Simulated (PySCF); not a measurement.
PySCF input file for AlCl₂H₃N, SMILES [Cl][Al+](<-[NH3])[Cl] (connectivity only; charge and spin as stated), charge +1, multiplicity 1, B3LYP/def2-TZVPD. Geometry optimised at ωB97X-D3(BJ)/def2-SVP. The spin state was assumed, not searched. The isomer is the one that the SMILES or the coordinates give; other isomers of the formula were not compared.

```python
import numpy as np
from pyscf import gto, scf, dft, lo
from pyscf.data import radii
from pyscf.prop.polarizability import rks as pol

mol = gto.M(
    atom='''
    Al   -0.00101081   -0.06271498   -0.01669313
    Cl    1.30851199    0.98591222   -1.17101646
    Cl   -1.31866276    0.28712213    1.49636527
    N     0.01807061   -1.96783015   -0.49967097
    H    -0.51839622   -2.16051956   -1.35817819
    H    -0.38935712   -2.56961085    0.22960135
    H     0.96696292   -2.32134776   -0.68764559
    ''',
    basis='def2-TZVPD',
    charge=1,
    spin=0,
    max_memory=1600,
    verbose=4,
)
mf = dft.RKS(mol, xc='b3lyp').density_fit(auxbasis='def2-universal-jkfit')
mf.grids.level = 3
mf.conv_tol = 1e-10
mf.max_cycle = 100
mf.kernel()
mf.analyze()

# [left out here: the lines that compute and print the populations, bond orders and multipoles]
```

Program output:

```
PySCF version 2.14.0

[INPUT] verbose = 4
[INPUT] num. atoms = 7
[INPUT] num. electrons = 56
[INPUT] charge = 1
[INPUT] spin (= nelec alpha-beta = 2S) = 0
[INPUT] symmetry False subgroup None
[INPUT] Mole.unit = angstrom
[INPUT] Symbol           X                Y                Z      unit          X                Y                Z       unit  Magmom
[INPUT]  1 Al    -0.001010810000  -0.062714980000  -0.016693130000 AA   -0.001910154064  -0.118514136108  -0.031545443862 Bohr   0.0
[INPUT]  2 Cl     1.308511990000   0.985912220000  -1.171016460000 AA    2.472729291810   1.863104078662  -2.212900396758 Bohr   0.0
[INPUT]  3 Cl    -1.318662760000   0.287122130000   1.496365270000 AA   -2.491911467063   0.542582190002   2.827720542611 Bohr   0.0
[INPUT]  4 N      0.018070610000  -1.967830150000  -0.499670970000 AA    0.034148503804  -3.718660043162  -0.944241285696 Bohr   0.0
[INPUT]  5 H     -0.518396220000  -2.160519560000  -1.358178190000 AA   -0.979626879810  -4.082790255166  -2.566584807457 Bohr   0.0
[INPUT]  6 H     -0.389357120000  -2.569610850000   0.229601350000 AA   -0.735778321449  -4.855860753211   0.433883669330 Bohr   0.0
[INPUT]  7 H      0.966962920000  -2.321347760000  -0.687645590000 AA    1.827295091410  -4.386711506273  -1.299461835865 Bohr   0.0

nuclear repulsion = 252.194888436744
number of shells = 75
number of NR pGTOs = 298
number of NR cGTOs = 199
basis = def2-TZVPD
ecp = {}


[settings echo left out]
init E= -1219.90033163494
  HOMO = -0.385761623148095  LUMO = -0.0916133511014472  gap/eV = 8.00418
cycle= 1 E= -1219.3633046295  delta_E= 0.537  |g|= 0.42  |ddm|= 2.17
  HOMO = -0.474406711567346  LUMO = -0.261219134989845  gap/eV = 5.80113
cycle= 2 E= -1219.32544198409  delta_E= 0.0379  |g|=  0.6  |ddm|=  1.1
  HOMO = -0.510664192446431  LUMO = -0.244171039134007  gap/eV = 7.25165
cycle= 3 E= -1219.41788314103  delta_E= -0.0924  |g|= 0.0537  |ddm|= 0.621
  HOMO = -0.513235677435313  LUMO = -0.245626761587569  gap/eV = 7.28201
[...]
MO #148 energy= 1.98752132657607   occ= 0
MO #149 energy= 2.01216155484848   occ= 0
MO #150 energy= 2.06318627134421   occ= 0
MO #151 energy= 2.07147256691596   occ= 0
MO #152 energy= 2.09170888612987   occ= 0
MO #153 energy= 2.14196606501936   occ= 0
MO #154 energy= 2.15336449854337   occ= 0
MO #155 energy= 2.16876677382006   occ= 0
MO #156 energy= 2.19614167575213   occ= 0
MO #157 energy= 2.21023807097368   occ= 0
MO #158 energy= 2.22869117808858   occ= 0
MO #159 energy= 2.25093894543505   occ= 0
MO #160 energy= 2.26171158746548   occ= 0
MO #161 energy= 2.30894841994959   occ= 0
MO #162 energy= 2.35908031753088   occ= 0
MO #163 energy= 2.36514684594102   occ= 0
MO #164 energy= 2.45046178173049   occ= 0
MO #165 energy= 2.46404601050911   occ= 0
MO #166 energy= 2.54631582508899   occ= 0
MO #167 energy= 2.56264673972061   occ= 0
MO #168 energy= 2.59355994527607   occ= 0
MO #169 energy= 2.64307322935359   occ= 0
MO #170 energy= 2.71523578219338   occ= 0
MO #171 energy= 2.90555750940977   occ= 0
MO #172 energy= 2.99588922713574   occ= 0
MO #173 energy= 3.04524162975492   occ= 0
MO #174 energy= 3.10903349601579   occ= 0
MO #175 energy= 3.77886891652612   occ= 0
MO #176 energy= 4.02124196374674   occ= 0
MO #177 energy= 4.06069366038911   occ= 0
MO #178 energy= 4.10385816182285   occ= 0
MO #179 energy= 4.51898174281326   occ= 0
MO #180 energy= 4.5469839359741    occ= 0
MO #181 energy= 4.62863503730825   occ= 0
MO #182 energy= 4.66109066209922   occ= 0
MO #183 energy= 4.68577812726719   occ= 0
MO #184 energy= 5.12221739817837   occ= 0
MO #185 energy= 5.13840337212846   occ= 0
MO #186 energy= 5.45626567214339   occ= 0
MO #187 energy= 7.78292522443268   occ= 0
MO #188 energy= 9.03622926394249   occ= 0
MO #189 energy= 9.34046710536724   occ= 0
MO #190 energy= 9.41408467743578   occ= 0
MO #191 energy= 10.6060483287929   occ= 0
MO #192 energy= 10.6231475700505   occ= 0
MO #193 energy= 10.7025161618372   occ= 0
MO #194 energy= 10.7103293169574   occ= 0
MO #195 energy= 10.9454430466951   occ= 0
MO #196 energy= 11.0209417053302   occ= 0
MO #197 energy= 24.9995472457942   occ= 0
MO #198 energy= 25.3392531482166   occ= 0
MO #199 energy= 31.7001048802916   occ= 0
 ** Mulliken pop on meta-lowdin orthogonal AOs  **
 ** Mulliken pop  **
pop of  0 Al 1s           1.99997
pop of  0 Al 2s           1.99935
pop of  0 Al 3s           0.67280
pop of  0 Al 4s           0.01019
pop of  0 Al 5s           0.00020
pop of  0 Al 6s           0.00085
pop of  0 Al 2px          1.99980
pop of  0 Al 2py          1.99982
pop of  0 Al 2pz          1.99981
pop of  0 Al 3px          0.39084
pop of  0 Al 3py          0.43000
pop of  0 Al 3pz          0.40331
pop of  0 Al 4px          0.00900
pop of  0 Al 4py          0.00809
pop of  0 Al 4pz          0.00932
pop of  0 Al 5px          0.00086
pop of  0 Al 5py          0.00071
pop of  0 Al 5pz          0.00083
pop of  0 Al 6px          0.00034
pop of  0 Al 6py          0.00046
pop of  0 Al 6pz          0.00037
pop of  0 Al 3dxy         0.00345
pop of  0 Al 3dyz         0.00499
pop of  0 Al 3dz^2        0.01014
pop of  0 Al 3dxz         0.00430
pop of  0 Al 3dx2-y2      0.00928
pop of  0 Al 4dxy         0.00103
pop of  0 Al 4dyz         0.00109
pop of  0 Al 4dz^2        0.00057
pop of  0 Al 4dxz         0.00120
pop of  0 Al 4dx2-y2      0.00090
pop of  0 Al 5dxy         0.00207
pop of  0 Al 5dyz         0.00240
pop of  0 Al 5dz^2        0.00257
pop of  0 Al 5dxz         0.00136
pop of  0 Al 5dx2-y2      0.00271
pop of  0 Al 4f-3         0.00063
pop of  0 Al 4f-2         0.00178
pop of  0 Al 4f-1         0.00045
pop of  0 Al 4f+0         0.00093
pop of  0 Al 4f+1         0.00193
pop of  0 Al 4f+2         0.00163
pop of  0 Al 4f+3         0.00051
pop of  1 Cl 1s           1.99999
pop of  1 Cl 2s           1.99969
pop of  1 Cl 3s           1.81929
pop of  1 Cl 4s           0.00167
pop of  1 Cl 5s           0.00084
pop of  1 Cl 6s           0.00033
pop of  1 Cl 2px          1.99991
pop of  1 Cl 2py          1.99991
pop of  1 Cl 2pz          1.99991
pop of  1 Cl 3px          1.75038
pop of  1 Cl 3py          1.81501
pop of  1 Cl 3pz          1.77823
pop of  1 Cl 4px          0.00178
pop of  1 Cl 4py          0.00189
pop of  1 Cl 4pz          0.00185
pop of  1 Cl 5px          0.00059
pop of  1 Cl 5py          0.00043
pop of  1 Cl 5pz          0.00060
pop of  1 Cl 6px          0.00042
pop of  1 Cl 6py          0.00031
pop of  1 Cl 6pz          0.00044
pop of  1 Cl 7px          0.00014
pop of  1 Cl 7py          0.00008
pop of  1 Cl 7pz          0.00013
pop of  1 Cl 3dxy         0.00608
pop of  1 Cl 3dyz         0.00541
pop of  1 Cl 3dz^2        0.00386
pop of  1 Cl 3dxz         0.00633
pop of  1 Cl 3dx2-y2      0.00458
pop of  1 Cl 4dxy         0.00078
pop of  1 Cl 4dyz         0.00073
pop of  1 Cl 4dz^2        0.00051
pop of  1 Cl 4dxz         0.00074
pop of  1 Cl 4dx2-y2      0.00072
pop of  1 Cl 5dxy         0.00013
pop of  1 Cl 5dyz         0.00010
pop of  1 Cl 5dz^2        0.00004
pop of  1 Cl 5dxz         0.00023
pop of  1 Cl 5dx2-y2      0.00008
pop of  1 Cl 4f-3         0.00024
pop of  1 Cl 4f-2         0.00051
pop of  1 Cl 4f-1         0.00017
pop of  1 Cl 4f+0         0.00017
pop of  1 Cl 4f+1         0.00021
pop of  1 Cl 4f+2         0.00020
pop of  1 Cl 4f+3         0.00015
pop of  2 Cl 1s           1.99999
pop of  2 Cl 2s           1.99969
pop of  2 Cl 3s           1.81947
pop of  2 Cl 4s           0.00167
pop of  2 Cl 5s           0.00085
pop of  2 Cl 6s           0.00034
pop of  2 Cl 2px          1.99991
pop of  2 Cl 2py          1.99992
pop of  2 Cl 2pz          1.99991
pop of  2 Cl 3px          1.74930
pop of  2 Cl 3py          1.87769
pop of  2 Cl 3pz          1.71643
pop of  2 Cl 4px          0.00178
pop of  2 Cl 4py          0.00186
pop of  2 Cl 4pz          0.00184
pop of  2 Cl 5px          0.00060
pop of  2 Cl 5py          0.00046
pop of  2 Cl 5pz          0.00059
pop of  2 Cl 6px          0.00042
pop of  2 Cl 6py          0.00040
pop of  2 Cl 6pz          0.00036
pop of  2 Cl 7px          0.00014
pop of  2 Cl 7py          0.00007
pop of  2 Cl 7pz          0.00014
pop of  2 Cl 3dxy         0.00288
pop of  2 Cl 3dyz         0.00358
pop of  2 Cl 3dz^2        0.00653
pop of  2 Cl 3dxz         0.00960
pop of  2 Cl 3dx2-y2      0.00367
pop of  2 Cl 4dxy         0.00051
pop of  2 Cl 4dyz         0.00058
pop of  2 Cl 4dz^2        0.00090
pop of  2 Cl 4dxz         0.00101
pop of  2 Cl 4dx2-y2      0.00047
pop of  2 Cl 5dxy         0.00008
pop of  2 Cl 5dyz         0.00009
pop of  2 Cl 5dz^2        0.00006
pop of  2 Cl 5dxz         0.00028
pop of  2 Cl 5dx2-y2      0.00009
pop of  2 Cl 4f-3         0.00009
pop of  2 Cl 4f-2         0.00024
pop of  2 Cl 4f-1         0.00010
pop of  2 Cl 4f+0         0.00020
pop of  2 Cl 4f+1         0.00054
pop of  2 Cl 4f+2         0.00039
pop of  2 Cl 4f+3         0.00009
pop of  3 N 1s            1.99991
pop of  3 N 2s            1.32787
pop of  3 N 3s            0.00106
pop of  3 N 4s            0.00197
pop of  3 N 5s            0.00053
pop of  3 N 6s            0.00020
pop of  3 N 2px           1.30585
pop of  3 N 2py           1.52286
pop of  3 N 2pz           1.32086
pop of  3 N 3px           0.00098
pop of  3 N 3py           0.00199
pop of  3 N 3pz           0.00113
pop of  3 N 4px           0.00054
pop of  3 N 4py           0.00112
pop of  3 N 4pz           0.00060
pop of  3 N 3dxy          0.00076
pop of  3 N 3dyz          0.00085
pop of  3 N 3dz^2         0.00069
pop of  3 N 3dxz          0.00099
pop of  3 N 3dx2-y2       0.00059
pop of  3 N 4dxy          0.00056
pop of  3 N 4dyz          0.00055
pop of  3 N 4dz^2         0.00033
pop of  3 N 4dxz          0.00029
pop of  3 N 4dx2-y2       0.00023
pop of  3 N 5dxy          0.00074
pop of  3 N 5dyz          0.00087
pop of  3 N 5dz^2         0.00068
pop of  3 N 5dxz          0.00060
pop of  3 N 5dx2-y2       0.00080
pop of  3 N 4f-3          0.00032
pop of  3 N 4f-2          0.00012
pop of  3 N 4f-1          0.00019
pop of  3 N 4f+0          0.00003
pop of  3 N 4f+1          0.00067
pop of  3 N 4f+2          0.00027
pop of  3 N 4f+3          0.00010
pop of  4 H 1s            0.68772
pop of  4 H 2s            0.00408
pop of  4 H 3s            0.00418
pop of  4 H 2px           0.00044
pop of  4 H 2py           0.00049
pop of  4 H 2pz           0.00102
pop of  4 H 3px           0.00072
pop of  4 H 3py           0.00057
pop of  4 H 3pz           0.00046
pop of  5 H 1s            0.68635
pop of  5 H 2s            0.00421
pop of  5 H 3s            0.00427
pop of  5 H 2px           0.00031
pop of  5 H 2py           0.00080
pop of  5 H 2pz           0.00082
pop of  5 H 3px           0.00068
pop of  5 H 3py           0.00036
pop of  5 H 3pz           0.00062
pop of  6 H 1s            0.68672
pop of  6 H 2s            0.00418
pop of  6 H 3s            0.00423
pop of  6 H 2px           0.00120
pop of  6 H 2py           0.00058
pop of  6 H 2pz           0.00017
pop of  6 H 3px           0.00043
pop of  6 H 3py           0.00055
pop of  6 H 3pz           0.00072
 [note: PySCF takes these on meta-Lowdin orbitals]
 ** Mulliken atomic charges  **
charge of    0Al =      1.00715
charge of    1Cl =     -0.20578
charge of    2Cl =     -0.20576
charge of    3N =     -0.49870
charge of    4H =      0.30031
charge of    5H =      0.30157
charge of    6H =      0.30121

WARN: System has nonzero charge 1; the dipole moment is origin-dependent.
Location of origin: [0. 0. 0.]

Dipole moment(X, Y, Z, Debye):  0.04606, -6.82426, -1.77123
Mulliken charges [ 0.6139 -0.0833 -0.0826 -0.5263  0.3524  0.3627  0.3631] spin [0. 0. 0. 0. 0. 0. 0.]
lowdin charges [-0.2843  0.4127  0.4126  0.0942  0.1252  0.1184  0.1212] spin [0. 0. 0. 0. 0. 0. 0.]
meta_lowdin charges [ 1.0072 -0.2058 -0.2058 -0.4987  0.3003  0.3016  0.3012] spin [0. 0. 0. 0. 0. 0. 0.]
IAO charges [ 1.1271 -0.2431 -0.2428 -0.6493  0.3353  0.3365  0.3362] spin [0. 0. 0. 0. 0. 0. 0.]
bond order Al1-Cl2: Mayer 1.288, Wiberg (Lowdin) 2.173
bond order Al1-Cl3: Mayer 1.288, Wiberg (Lowdin) 2.172
bond order Cl2-Cl3: Mayer 0.025, Wiberg (Lowdin) 0.201
bond order Al1-N4: Mayer 0.824, Wiberg (Lowdin) 0.859
bond order Cl2-N4: Mayer 0.064, Wiberg (Lowdin) 0.170
bond order Cl3-N4: Mayer 0.068, Wiberg (Lowdin) 0.169
bond order Al1-H5: Mayer 0.023, Wiberg (Lowdin) 0.102
bond order N4-H5: Mayer 0.864, Wiberg (Lowdin) 0.978
bond order Al1-H6: Mayer 0.009, Wiberg (Lowdin) 0.103
bond order N4-H6: Mayer 0.870, Wiberg (Lowdin) 0.978
bond order H5-H6: Mayer 0.025, Wiberg (Lowdin) 0.101
bond order Al1-H7: Mayer 0.014, Wiberg (Lowdin) 0.102
bond order N4-H7: Mayer 0.864, Wiberg (Lowdin) 0.978
bond order H5-H7: Mayer 0.029, Wiberg (Lowdin) 0.102
dipole / D [ 0.0461 -6.8243 -1.7712] traceless quadrupole (Buckingham) / D A [[-7.565  -0.4808  1.1513]
 [-0.4808 13.8042  5.5793]
 [ 1.1513  5.5793 -6.2392]]
ESP charges [ 0.6919 -0.0788 -0.0728 -0.5556  0.3461  0.33    0.3393]
Isotropic polarizability 54.2442477974
Polarizability anisotropy 1.23172284732
 [note: PySCF takes this from the diagonal elements only; in this frame the off-diagonal ones are large (xz = -10.53, xy = 2.68 bohr^3), so the true, rotation-invariant anisotropy is much larger]
```

The run converged.
